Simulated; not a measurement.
The Al1–H2 bond of AlH5O2 (SMILES O.[OH][AlH2]) is stretched (multiplicity 1, the rest rigid).
Geometry at rest (charge 0, multiplicity 1):
```json
[
 {"atom": "Al", "x (Å)": "0.6369", "y (Å)": "-0.3381", "z (Å)": "-0.2165"},
 {"atom": "H", "x (Å)": "1.1816", "y (Å)": "-1.6142", "z (Å)": "0.5474"},
 {"atom": "H", "x (Å)": "1.6371", "y (Å)": "0.6731", "z (Å)": "-0.9246"},
 {"atom": "O", "x (Å)": "-0.9788", "y (Å)": "-0.4324", "z (Å)": "-0.8683"},
 {"atom": "H", "x (Å)": "-1.4064", "y (Å)": "-1.2539", "z (Å)": "-1.1093"},
 {"atom": "O", "x (Å)": "-0.1270", "y (Å)": "0.9155", "z (Å)": "1.1627"},
 {"atom": "H", "x (Å)": "-1.0434", "y (Å)": "0.9007", "z (Å)": "0.8291"},
 {"atom": "H", "x (Å)": "0.1975", "y (Å)": "1.8242", "z (Å)": "1.1170"}
]
```

Cores are frozen in the correlated methods.

Programs: an electronic-structure code (Gaussian orbitals). Each number belongs to the level named beside it.

FIC-MRCISD+Q on CASSCF(2,2)/cc-pV(T+d)Z, total energies (hartree):

| R (Å) | CASSCF | MRCISD | weight c² of the reference |
|---|---|---|---|
| 1.584 | -394.712565 | -395.253816 | 0.88991 |
| 2.772 | -394.629651 | -395.161868 | 0.89141 |
| 5.068 | -394.583717 | -395.111663 | 0.89276 |

Task: Add the Davidson correction (E_MRCISD − E_CASSCF)(1 − c²)/c² and give the energies above the first point at the three levels.

Result: 
Corrections (hartree): -0.066956, -0.064836, -0.063416. Above the first point (kcal/mol):
- R = 2.772 Å: CASSCF 52.0, MRCISD 57.7, with the correction 59.0
- R = 5.068 Å: CASSCF 80.9, MRCISD 89.2, with the correction 91.4

The program is an electronic-structure code.
